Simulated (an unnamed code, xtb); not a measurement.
System: GeH (charge 0, doublet). SMILES: [GeH]

Atoms: Ge1, H2. Bonds: Ge1-H2.

Optimised bond lengths (Å) and angles (degrees) at several levels: GFN-FF with xtb; GFN2-xTB with xtb; HF/def2-TZVP with the unnamed code; SVWN5/def2-TZVP with the unnamed code; PBE/def2-TZVP with the unnamed code.

| coordinate | GFN-FF | GFN2-xTB | HF/def2-TZVP | SVWN5/def2-TZVP | PBE/def2-TZVP |
|---|---|---|---|---|---|
| Ge1-H2 | 1.529 | 1.634 | 1.590 | 1.608 | [?] |

Q: Fill in the missing entries.

A: 
- Ge1-H2, PBE/def2-TZVP: 1.617
